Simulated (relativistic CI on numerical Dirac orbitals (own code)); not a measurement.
**One change at a time: Lv LXXXII**

Base calculation: Dirac-Coulomb-Breit CI, orbitals from a KLI potential per configuration, model QED (radiative potential, 1s self-energy scaled to tabulated hydrogen-like ionisation energies up to Z = 110 and extrapolated), unscaled Slater integrals.

CI space (outside the closed core [Ar] 3d10): 4s²4p⁵, 4s²4p⁴4d, 4s4p⁶, 4s²4p⁴4f, 4s4p⁵4d, 4s4p⁵4f, 4s²4p³4d4f, 4s4p⁴4d², 4p⁶4d, 4s²4p⁴5s, 4p⁶4f, 4s4p⁴4f², 4s²4p³4f5s, 4s²4p⁴5p, 4p⁵4d4f, 4s4p⁴4d5s, 4s²4p⁴5d, 4p⁶5s, 4s4p⁵5s, 4s²4p⁴5f, 4s²4p⁴5g, 4s4p⁵5p, 4s²4p⁴6s, 4p⁵4f5s, 4s4p⁵5d, 4s²4p⁴6p, 4s4p⁴5s², 4s²4p³4d², 4s²4p²4d³, 4s²4p²4d²4f, 4s4p³4d³, 4s4p³4d²4f, 4s²4p²4d²5s, 4p⁵4d², 4p⁴4d³, 4p⁴4d²4f, 4p⁴4d²5s, 4s²4p³5s², 4s²4p²4d5s², 4s²4p²4f5s², 4s4p³4d5s², 4s4p³4f5s², 4p⁵4d5s, 4p⁴4d4f5s, 4p⁴4d5s². Double excitations out of closed p, d and f shells are left out; levels of such configurations are missing from the list, as are those of other unlisted configurations, and high levels can miss mixing partners. These lack a partner that the ground configuration has and come out too high: 4s²4p⁴5p, 4s²4p⁴5d, 4s4p⁵5s, 4s²4p⁴5f, 4s²4p⁴5g.

The lowest level and the first level of each name with at least 55 % of one term (blank where a level has no safe partner in the second run):

```json
{"Level": "4s²4p⁵ ²P°3/2", "Base (eV)": "0.00", "Shift (eV)": "0.00"}
{"Level": "4s²4p⁴4d ⁴F9/2", "Base (eV)": "510.93", "Shift (eV)": "-1.19"}
{"Level": "4s²4p⁴4d ²P1/2", "Base (eV)": "520.63", "Shift (eV)": "+0.34"}
{"Level": "4s²4p⁴4d ²D5/2", "Base (eV)": "535.94", "Shift (eV)": "-0.46"}
{"Level": "4s²4p⁴4f ⁴G°11/2", "Base (eV)": "940.68", "Shift (eV)": "-1.59"}
{"Level": "4s²4p⁴4f ²F°7/2", "Base (eV)": "950.97", "Shift (eV)": "-1.41"}
{"Level": "4s²4p⁵ ²P°1/2", "Base (eV)": "1161.60", "Shift (eV)": "+1.42"}
```

At this charge energies of transitions that change n are usually good to better than 1 %, and those within a shell (Δn = 0) to a few per cent.

Q: One thing was changed in a second run, which moved the levels as shown. Which?
A. configuration mixing switched off
B. Breit term removed
C. QED terms removed
D. valence Slater integrals scaled by 0.9

A: A. Configuration mixing switched off. Without mixing, levels that were pushed by configurations of the same parity and J return to their single-configuration places.

LS names give the leading component of a level, which can be under half, so a name can repeat, a term be missing and a line seem to break the LS rules.

Run times: two timed runs behind this needed 16 s of wall time each, on one thread of Arm Neoverse V2. The hosts were shared, so the times are rough.
